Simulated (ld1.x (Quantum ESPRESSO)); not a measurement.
**Logarithmic derivatives: molybdenum, RRKJ**

molybdenum (Mo), norm-conserving RRKJ (Kleinman–Bylander form), made with ld1.x (Quantum ESPRESSO) 7.5 (PBE, fully relativistic). Core [Ar] 3d10, reference 4s2 4p6 4d5 5s0.5 5p0 (charge +0.5). Waves: 4s (bound): rc 1.55 bohr; 4d (bound): rc 2.10 bohr; 4p (bound): rc 1.15 bohr. Local part: the p channel. Core correction: Bessel-smoothed model core inside 0.75 bohr. rho0 = 0.02.

Open shells are filled in proportion to 2j + 1 (rel_dist='average').

Occupied shells without a wave of their own: 5s. They enter only through the test configuration that unscreens the potential, and ld1.x also counts them in the model core charge.

The phase is arctan(r·u′/u) with u = r·R(r), unwrapped; energies in Ry, scanned from -7 to 5 Ry. A pole is an energy at which the radial function vanishes at the test radius. The pseudo phase is shifted by a multiple of π to meet the all-electron one at the reference energy, and phase errors are pseudo minus all-electron; the curves can meet again beyond the range given. Levels narrower than the energy grid can be missing from the lists of poles.

Task: For each channel, where are the poles, and over which energies does the pseudopotential scatter like the atom?

Result:

| channel | radius (bohr) | reference energy (Ry) | poles, all-electron | poles, pseudo | unbroken range about the reference energy with phases within 0.05 rad | phase error 1 Ry above the reference energy (rad) |
| --- | --- | --- | --- | --- | --- | --- |
| s | 2.30 | -4.96 | -4.84, 4.50 | -4.84, 4.31 | below 0.4 | -0.000 |
| p1/2 | 2.30 | -3.19 | -2.94 | -2.80 | not even at the reference energy | +0.023 |
| p3/2 | 2.30 | -3.01 | -2.73 | -2.80 | not even at the reference energy | -0.011 |
| d3/2 | 2.30 | -0.52 | 0.39 | 0.40 | below 3.1 | +0.001 |
| d5/2 | 2.30 | -0.50 | 0.43 | 0.43 | below 3.1 | +0.001 |

A Bessel basis up to 400 Ry misses an occupied level by 1.13 Ry, so cutoffs and ghosts were not judged. The potential misses its own reference levels by up to 1.7 eV, so it is not fit for use. ld1.x takes every shell without a wave as core, so the model core holds the 5s electrons as well and exchange and correlation see them twice. This cancels in the reference configuration, but the file is broken for other ones, and its errors say nothing about a proper core correction.

Phases in the d3/2 channel:

| E (Ry) | all-electron | pseudo |
| --- | --- | --- |
| -7.00 | 1.400 | 1.400 |
| -6.74 | 1.397 | 1.397 |
| -6.48 | 1.393 | 1.393 |
| -6.22 | 1.389 | 1.389 |
| -5.96 | 1.384 | 1.384 |
| -5.70 | 1.379 | 1.379 |
| -5.44 | 1.374 | 1.374 |
| -5.18 | 1.369 | 1.369 |
| -4.92 | 1.363 | 1.363 |
| -4.66 | 1.356 | 1.356 |
| -4.40 | 1.348 | 1.348 |
| -4.14 | 1.340 | 1.340 |
| -3.88 | 1.330 | 1.330 |
| -3.62 | 1.319 | 1.319 |
| -3.36 | 1.307 | 1.307 |
| -3.10 | 1.292 | 1.292 |
| -2.84 | 1.274 | 1.274 |
| -2.58 | 1.252 | 1.252 |
| -2.32 | 1.223 | 1.224 |
| -2.06 | 1.186 | 1.186 |
| -1.80 | 1.133 | 1.133 |
| -1.54 | 1.051 | 1.051 |
| -1.28 | 0.908 | 0.908 |
| -1.02 | 0.608 | 0.609 |
| -0.76 | -0.085 | -0.085 |
| -0.50 | -0.889 | -0.889 |
| -0.24 | -1.267 | -1.267 |
| 0.02 | -1.441 | -1.440 |
| 0.28 | -1.540 | -1.538 |
| 0.54 | -1.606 | -1.604 |
| 0.80 | -1.656 | -1.654 |
| 1.06 | -1.699 | -1.696 |
| 1.32 | -1.738 | -1.734 |
| 1.58 | -1.776 | -1.771 |
| 1.84 | -1.817 | -1.810 |
| 2.10 | -1.863 | -1.853 |
| 2.36 | -1.918 | -1.903 |
| 2.62 | -1.988 | -1.965 |
| 2.88 | -2.081 | -2.046 |
| 3.14 | -2.216 | -2.158 |
| 3.40 | -2.422 | -2.323 |
| 3.66 | -2.744 | -2.575 |
| 3.92 | -3.193 | -2.948 |
| 4.18 | -3.639 | -3.394 |
| 4.44 | -3.958 | -3.774 |
| 4.70 | -4.160 | -4.032 |
| 4.96 | -4.291 | -4.199 |

Cost: the run behind this needed 3.3 s of wall time on one thread (processor not recorded).
